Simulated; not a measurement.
Species: the palladium ion Pd42+. Configuration: 1s1.5 2s2 2p0.5 (fractional occupations, a model configuration). All-electron calculation, scalar-relativistic Kohn-Sham, exchange-only PBE, spin-polarised, spherical densities, finite nucleus; open shells are filled with parallel spins first (spin-orbit coupling, left out, can overturn this in heavy ions); Fermi nuclear charge, rms radius 4.5318 fm. Program: a radial shooting solver on a logarithmic mesh with Libxc functionals.

Radial electron density D(r) = 4 pi r^2 rho(r):

r (bohr),D(r) (e/bohr),spin D(r)
0.001676,2.242,0.642
0.00186,2.681,0.768
0.002081,3.244,0.929
0.002309,3.863,1.11
0.002582,4.651,1.33
0.002865,5.511,1.58
0.003179,6.511,1.87
0.003556,7.763,2.23
0.003946,9.107,2.61
0.004413,10.77,3.09
0.004897,12.52,3.60
0.005477,14.65,4.21
0.006078,16.84,4.85
0.006798,19.45,5.61
0.007543,22.06,6.37
0.00837,24.84,7.19
0.009362,27.94,8.11
0.01039,30.86,8.98
0.01162,33.94,9.92
0.01289,36.61,10.8
0.01442,39.12,11.6
0.016,40.96,12.2
0.0179,42.24,12.7
0.01986,42.62,13.0
0.02204,42.11,13.0
0.02465,40.51,12.8
0.02735,38.08,12.4
0.03059,34.58,11.7
0.03394,30.73,10.8
0.03796,26.33,9.75
0.04212,22.41,8.74
0.04712,18.84,7.72
0.05228,16.49,6.89
0.05801,15.32,6.22
0.06489,15.40,5.68
0.072,16.54,5.33
0.08053,18.43,5.04
0.08936,20.21,4.77
0.09995,21.50,4.42
0.1109,21.59,3.99
0.124,20.26,3.40
0.1376,17.78,2.77
0.1527,14.48,2.12
0.1708,10.58,1.46
0.1895,7.215,0.954
0.212,4.283,0.545
0.2352,2.362,0.292
0.2631,1.091,0.131
0.292,0.4648,0.0550
0.3266,0.1579,0.0184
0.3624,0.04907,0.00569
0.4021,0.01278,0.00148
0.4497,0.002412,0.000280
0.499,0.0004093,0.0000478

D(r) has 2 maxima, at r = 0.0197, 0.107 bohr, and minima at 0.0609 bohr, inside which lie 1.59 electrons.

The calculation behind this took 0.08 s of wall time on one thread (processor not recorded).
